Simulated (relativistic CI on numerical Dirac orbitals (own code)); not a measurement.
**Electric-dipole lines of Pa XVIII**

Method of calculation: Dirac-Coulomb-Breit CI, separate exchange-only KLI orbitals for each configuration, QED by a radiative potential, unscaled Slater integrals (own radial code, finite nucleus).

Configurations in the expansion (outside the closed core [Kr] 4d10 4f14): 5s²5p⁶5d⁶, 5s²5p⁶5d⁵5f, 5s²5p⁵5d⁷, 5s²5p⁶5d⁵6s, 5s²5p⁶5d⁵5g, 5s²5p⁶5d⁵6p, 5s5p⁶5d⁷, 5s²5p⁵5d⁶5f, 5s²5p⁶5d⁴5f6s, 5s²5p⁶5d⁴6s6p, 5s²5p⁵5d⁶5g, 5s5p⁶5d⁶5f, 5s²5p⁶5d⁵7s, 5s²5p⁶5d⁵8s, 5s²5p⁶5d⁴6s², 5s²5p⁶5d³5f6s², 5s²5p⁶5d³5g6s², 5s²5p⁶5d³6s²6p, 5p⁶5d⁸, 5p⁵5d⁹, 5s5p⁶5d⁵6s², 5s5p⁶5d⁴5f6s², 5s5p⁶5d⁴5g6s², 5s5p⁶5d⁴6s²6p. Double excitations out of closed p, d and f shells are left out; levels of such configurations are missing from the list, as are those of other unlisted configurations, and high levels can miss mixing partners. These lack a partner that the ground configuration has and come out too high: 5s²5p⁵5d⁶5f, 5s²5p⁵5d⁶5g.

```csv
λ vac (Å),Lower,Upper,A (s⁻¹),gf,Branching (%)
92.871,5s²5p⁶5d⁶ ⁵D4 [1],5s²5p⁶5d⁵5f ³G°5 [396],1.67e+10,2.37e-01,5.3
93.617,5s²5p⁶5d⁶ ⁵D4 [1],5s²5p⁶5d⁵5f ³G°4 [380],2.60e+10,3.07e-01,8.3
93.858,5s²5p⁶5d⁶ ⁵D4 [1],5s²5p⁶5d⁵5f ³H°4 [375],1.59e+10,1.89e-01,7.6
97.349,5s²5p⁶5d⁶ ³P2 [2],5s²5p⁶5d⁵6p ³D°3 [325],4.53e+10,4.51e-01,73.9
97.465,5s²5p⁶5d⁶ ⁵D4 [1],5s²5p⁶5d⁵6p ³G°5 [289],2.33e+10,3.65e-01,74.8
97.514,5s²5p⁶5d⁶ ⁵D4 [1],5s²5p⁶5d⁵5f ³H°4 [288],2.11e+10,2.71e-01,69.1
97.669,5s²5p⁶5d⁶ ⁵D4 [1],5s²5p⁶5d⁵6p ³G°4 [284],2.13e+10,2.74e-01,60.7
97.865,5s²5p⁶5d⁶ ³P0 [3],5s²5p⁶5d⁵6p ³D°1 [370],5.09e+10,2.19e-01,73.0
97.914,5s²5p⁶5d⁶ ⁵D3 [4],5s²5p⁶5d⁵5f ³D°3 [395],1.71e+10,1.72e-01,39.6
98.076,5s²5p⁶5d⁶ ³P2 [2],5s²5p⁶5d⁵6p ³P°1 [306],2.98e+10,1.29e-01,65.3
98.202,5s²5p⁶5d⁶ ⁵D4 [1],5s²5p⁶5d⁵5f ³I°5 [272],9.96e+09,1.58e-01,77.7
98.404,5s²5p⁶5d⁶ ⁵D4 [1],5s²5p⁶5d⁵5f ³H°5 [267],8.14e+09,1.30e-01,63.8
98.485,5s²5p⁶5d⁶ ⁵D4 [5],5s²5p⁶5d⁵5f ³G°5 [396],3.23e+10,5.16e-01,10.2
98.554,5s²5p⁶5d⁶ ³P2 [2],5s²5p⁶5d⁵5f ⁵F°2 [296],1.97e+10,1.44e-01,64.9
98.731,5s²5p⁶5d⁶ ⁵D3 [4],5s²5p⁶5d⁵5f ³G°4 [380],1.17e+11,1.54e+00,37.4
98.802,5s²5p⁶5d⁶ ⁵D4 [5],5s²5p⁶5d⁵5f ³G°5 [390],3.70e+10,5.95e-01,31.2
98.981,5s²5p⁶5d⁶ ⁵D4 [1],5s²5p⁶5d⁵6p ³F°3 [255],1.35e+10,1.39e-01,50.9
98.999,5s²5p⁶5d⁶ ⁵D3 [4],5s²5p⁶5d⁵5f ³H°4 [375],7.41e+10,9.81e-01,35.7
99.325,5s²5p⁶5d⁶ ⁵D4 [5],5s²5p⁶5d⁵5f ³G°4 [380],1.14e+11,1.52e+00,36.5
99.596,5s²5p⁶5d⁶ ⁵D4 [5],5s²5p⁶5d⁵5f ³H°4 [375],5.40e+10,7.23e-01,26.0
99.826,5s²5p⁶5d⁶ ³G5 [7],5s²5p⁶5d⁵5f ³G°5 [396],9.14e+10,1.50e+00,28.9
99.869,5s²5p⁶5d⁶ ³H6 [8],5s²5p⁶5d⁵5f ³G°5 [396],1.73e+11,2.84e+00,54.7
100.15,5s²5p⁶5d⁶ ³G5 [7],5s²5p⁶5d⁵5f ³G°5 [390],2.01e+10,3.32e-01,16.9
100.20,5s²5p⁶5d⁶ ³H6 [8],5s²5p⁶5d⁵5f ³G°5 [390],4.98e+10,8.24e-01,42.0
100.27,5s²5p⁶5d⁶ ³G5 [7],5s²5p⁶5d⁵5f ³G°5 [386],3.84e+10,6.36e-01,36.0
100.32,5s²5p⁶5d⁶ ³H6 [8],5s²5p⁶5d⁵5f ³G°5 [386],5.54e+10,9.19e-01,52.0
100.69,5s²5p⁶5d⁶ ³G5 [7],5s²5p⁶5d⁵5f ³G°4 [380],4.22e+10,5.77e-01,13.5
100.97,5s²5p⁶5d⁶ ³G5 [7],5s²5p⁶5d⁵5f ³H°4 [375],4.23e+10,5.82e-01,20.4
103.21,5s²5p⁶5d⁶ ³D2 [12],5s²5p⁶5d⁵5f ³P°2 [400],3.52e+10,2.81e-01,25.3
105.78,5s²5p⁶5d⁶ ⁵D3 [4],5s²5p⁶5d⁵5f ³F°4 [234],1.07e+10,1.61e-01,36.8
106.46,5s²5p⁶5d⁶ ⁵D4 [5],5s²5p⁶5d⁵5f ³F°4 [234],1.11e+10,1.70e-01,38.2
107.50,5s²5p⁶5d⁶ ⁵D4 [5],5s²5p⁶5d⁵5f ⁵G°5 [220],1.12e+10,2.13e-01,45.8
107.66,5s²5p⁶5d⁶ ³H6 [8],5s²5p⁶5d⁵5f ³L°7 [245],1.32e+10,3.45e-01,99.0
108.03,5s²5p⁶5d⁶ ³G4 [14],5s²5p⁶5d⁵5f ³I°5 [317],1.66e+10,3.19e-01,76.8
108.34,5s²5p⁶5d⁶ ⁵D4 [1],5s²5p⁶5d⁵5f ³I°5 [115],1.47e+10,2.84e-01,95.8
109.38,5s²5p⁶5d⁶ ³H6 [8],5s²5p⁶5d⁵5f ³K°7 [215],9.04e+09,2.43e-01,99.8
111.02,5s²5p⁶5d⁶ ⁵D4 [1],5s²5p⁶5d⁵5f ⁷F°4 [95],8.90e+09,1.48e-01,81.9
112.78,5s²5p⁶5d⁶ ⁵D4 [1],5s²5p⁶5d⁵5f ⁷F°5 [80],5.60e+09,1.18e-01,97.7
488.06,5s²5p⁶5d⁵6s ⁵G6 [41],5s²5p⁶5d⁵6p ³H°6 [268],1.84e+09,8.56e-01,27.9
488.93,5s²5p⁶5d⁵6s ³F4 [54],5s²5p⁶5d⁵6p ³D°3 [325],5.16e+09,1.29e+00,8.4
489.08,5s²5p⁶5d⁵6s ⁵G4 [39],5s²5p⁶5d⁵6p ⁵H°4 [258],2.49e+09,8.05e-01,19.4
490.38,5s²5p⁶5d⁵6s ⁵G6 [41],5s²5p⁶5d⁵5f ³H°5 [267],1.76e+09,6.97e-01,13.8
492.28,5s²5p⁶5d⁵6s ⁵G4 [39],5s²5p⁶5d⁵6p ³F°3 [255],4.16e+09,1.06e+00,15.6
493.29,5s²5p⁶5d⁵6s ⁵P3 [35],5s²5p⁶5d⁵6p ⁷P°2 [128],5.58e+09,1.02e+00,74.7
496.97,5s²5p⁶5d⁵6s ⁷S3 [37],5s²5p⁶5d⁵6p ⁷P°2 [205],4.02e+09,7.44e-01,32.9
```

Terms are leading LS components. Brackets give the number of a level in order of energy, since labels repeat. The list gives strong lines, with weight on those to low levels, without lines whose two gauges differ by over a factor of 2.5, among the lowest 400 of 10059 levels, so that lines to higher ones, which can be the strongest, are missing. Levels whose partners in the same complex of configurations lie outside the list can be far off, and so can their lines. Rates are taken at the computed energies, electric ones in the length gauge.

At this charge energies of transitions that change n are usually good to better than 1 %, and those within a shell (Δn = 0) to a few per cent. Terms inside the open d or f shell come out 10 to 20 % too wide with unscaled integrals.

LS names give the leading component of a level, which can be under half, so a name can repeat, a term be missing and a line seem to break the LS rules.

Timing: the calculation behind this needed 18 s of wall time on one thread of Arm Neoverse V2. The host was shared with other jobs.
